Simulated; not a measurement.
A set of 12 reactions (ligand exchange), with CCSD(T)/CBS values in kJ/mol:

```tsv
reaction	ΔE
`C[Si](O)(F)Cl` + `BN` → `BN[Si](C)(O)F` + HCl	48.6
`[CH3][In]([SH])[SiH2]O` + `CN[SiH2]Cl` → `CN([SiH2]O)[SiH2]Cl` + `[CH3][InH][SH]`	-44.2
`[SiH3]BOC[SiH3]` + `CC(N)N` → `CC(N)N[SiH3]` + `BOC[SiH3]`	-69.5
`[SiH3][O][Ge][O][SiH3]` + `CC1N[SiH2]1` → `CC1[SiH2]N1[SiH3]` + `[OH][Ge][O][SiH3]`	30.3
`FB(Cl)O[SiH3]` + CH₃OH → `COB(F)O[SiH3]` + HCl	-54.8
`N[SiH2]S[SiH2]F` + NH₃ → `N[SiH2]S[SiH2]N` + H–F	78.4
`CB(S)C[SiH3]` + `O[SiH](F)[SiH3]` → `F[SiH]([SiH3])O[SiH3]` + `CB(C)S`	-93.7
`NC(O)(F)O[SiH3]` + `CC=N` → `C/C=N\[SiH3]` + `NC(O)(O)F`	52.4
`FB(F)Cl` + `OC(F)(F)F` → `FB(Cl)OC(F)(F)F` + H–F	32.9
`[Cl][Al]([Cl])[Br]` + `O[SiH3]` → `[SiH3][O][Al]([Cl])[Br]` + HCl	-2.9
`[OH][Sn]([F])([F])[F]` + `CNC` → `C[N](C)[Sn]([F])([F])[F]` + H₂O	2.0
`C=N[SiH2][GeH3]` + `N[SiH3]` → `C=N[SiH2]N[SiH3]` + GeH₄	-56.4
```

Gas-phase electronic energies from the program, PBE0-D4/def2-TZVP geometries. CCSD(T)/CBS is the MP2 limit (def2-TZVPP, def2-QZVPP) plus CCSD(T) − MP2 in def2-TZVPP, frozen cores. This one scheme is used for every species. DFT in def2-TZVPP. B3LYP here is the variant with VWN-RPA as its local correlation; programs differ in this. Elements past krypton have def2 core potentials. For Br, Ge, In, Sn outer-core shells are correlated without core-valence functions, which leaves a few kJ/mol of doubt a bond. Scalar relativity is left out up to krypton. Each species was taken in one conformer, which may not be the lowest.

(1) Give the mean, mean absolute and largest difference (level minus CCSD(T)/CBS, kJ/mol) for: PBE-D4, r2SCAN-D4, B3LYP-D4, ωB97X-V, ωB97M-V, PBE, PBE0, HF/def2-TZVPP, MP2/def2-TZVPP, SCS-MP2/def2-TZVPP, CCSD/def2-TZVPP, HF/def2-QZVPP, SCS-MP2/def2-QZVPP, HF/CBS(def2). (Best estimate.)

The largest T1 diagnostic in the set is 0.015, for `[OH][Sn]([F])([F])[F]` (customary mark 0.02).

CCSD(T)/CBS is a level of theory with its own doubt, and the functionals carry their triple-zeta basis error, so these figures describe this set and don't rank the functionals.

Answers

(1) The program gave:
| level | mean | mean absolute | largest |
| --- | --- | --- | --- |
| PBE-D4 | 6.7 | 10.1 | 16.2 |
| r2SCAN-D4 | 3.8 | 4.7 | 10.5 |
| B3LYP-D4 | 0.5 | 2.9 | 5.8 |
| ωB97X-V | 2.0 | 2.6 | 9.9 |
| ωB97M-V | 1.1 | 3.2 | 8.5 |
| PBE | 9.6 | 12.3 | 22.8 |
| PBE0 | 6.8 | 8.9 | 14.9 |
| HF/def2-TZVPP | -0.2 | 12.0 | -25.4 |
| MP2/def2-TZVPP | -1.8 | 3.0 | -9.6 |
| SCS-MP2/def2-TZVPP | -1.5 | 4.0 | -10.5 |
| CCSD/def2-TZVPP | -0.6 | 3.2 | -6.0 |
| HF/def2-QZVPP | -0.7 | 12.9 | -27.7 |
| SCS-MP2/def2-QZVPP | -1.4 | 3.8 | -11.1 |
| HF/CBS(def2) | -0.7 | 13.1 | -28.0 |

Wall times of runs on species here (2 to 15 atoms): PBE-D4/def2-TZVPP single point (45 runs), 0.2 to 13 s each on 2 to 4 threads, plus one NVIDIA H100 GPU for 6 of the runs; wB97X-V/def2-TZVPP single point (45 runs), 0.4 to 13 s each on 2 to 4 threads, plus one NVIDIA H100 GPU for 6 of the runs; CCSD(T)/def2-QZVPP single point (9 runs), 0.75 to 87 s each on 2 to 4 threads, plus one NVIDIA H100 GPU for one of the runs; PBE0-D4/def2-TZVP vibrational analysis (34 runs), 0.8 s to 5 min each on 2 to 4 threads, plus one NVIDIA H100 GPU for 3 of the runs. They ran on various AMD EPYC, Arm Neoverse and Intel Xeon processors (where recorded). Some hosts and some GPUs were shared, so the times are rough. The program was a development build.
